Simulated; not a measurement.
Results of a calculation; reference values are marked as such.
Question: These are the eigenvalues of the occupied orbitals of an atom or ion with whole-number occupations (eV). Level of theory: Dirac Kohn-Sham, PBE, spin-unpolarised, spherical densities, point nucleus (a radial shooting solver on a logarithmic mesh with Libxc functionals).

1s1/2: -121431.3
2s1/2: -24794.12
2p1/2: -23998.81
2p3/2: -19955.27
3s1/2: -8085.135
3p1/2: -7732.368
3p3/2: -6778.030
3d3/2: -6235.497
3d5/2: -6042.272
4s1/2: -3624.058
4p1/2: -3466.440
4p3/2: -3162.088
4d3/2: -2921.552
4d5/2: -2860.301

Which element is it, and in what charge state? The configuration may be excited. Open shells, if any, are shared by 2j + 1.

Answer: Z = 93, neptunium, charge +50: Np50+ in [Kr] 4d7. The list shows which subshells hold electrons but not how many an open one holds; the 1s level, -4462.5 hartree, gives Z - s = 94.5 by -(Z - s)^2/2, which with screening and relativity narrows Z to a few neighbours, and the depths of the outer levels then fix element, charge and occupations together.

The calculation behind this took 0.12 s (wall time) on one thread (processor not recorded).
